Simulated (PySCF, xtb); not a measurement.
Al2(mu-NH2)2(H)4 (Al₂H₈N₂), SMILES [NH2][AlH2].[NH2][AlH2] (of the two monomers; the molecule is their bridged dimer), neutral, multiplicity 1.

Harmonic wavenumbers (cm⁻¹) from xtb with GFN2-xTB at its own minimum, in rising order: 48, 79, 175, 264, 300, 311, 333, 416, 444, 456, 509, 518, 521, 558, 584, 691, 695, 756, 768, 787, 1437, 1443, 1752, 1757, 1781, 1794, 3241, 3246, 3317, 3323.

Problem. What does PBE-D3(BJ)/def2-SVP (PySCF) give at its own minimum? (Estimate from the structure and the level; the computed values follow.)

Solution. 92, 328, 351, 385, 423, 439, 448, 512, 515, 579, 609, 622, 703, 717, 735, 739, 788, 815, 819, 828, 1498, 1510, 1850, 1857, 1860, 1861, 3425, 3426, 3499, 3499. Paired by order, the mean absolute difference is 114 cm⁻¹ and the zero-point energies are 46.2 and 51.1 kcal/mol.
